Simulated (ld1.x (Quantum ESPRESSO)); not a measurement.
Ga: RRKJ pseudisation with PW91, scalar-relativistic reference atom.

ld1.x (Quantum ESPRESSO) 7.5 input, shortened:

```
&input
   title='Ga', zed=31., rel=1, dft='PW91', iswitch=3,
   config='[Ar] 3d10 4s1.75 4p1.25'
 /
 &inputp
   pseudotype=2, tm=.false., lloc=-1, rcloc=2.30,
   nlcc=.false.
 /
3
4S  1  0   1.75   0.00  1.40  1.40  0.0
4P  2  1   1.25   0.00  2.85  2.85  0.0
3D  3  2  10.00   0.00  1.30  1.30  0.0
 &test
   configts(1)='3d10 4s1.75 4p1.25'
 /
```

Q: Does this generation succeed?

A: No. ld1.x (Quantum ESPRESSO) 7.5 stopped with "compute_chi: n is too large": the Bessel-function wave could not be built (negative determinant in compute_phi), and the routine for χ then failed on it.

Cost: the calculation behind this lasted 0.08 s of wall time on one thread (processor not recorded).
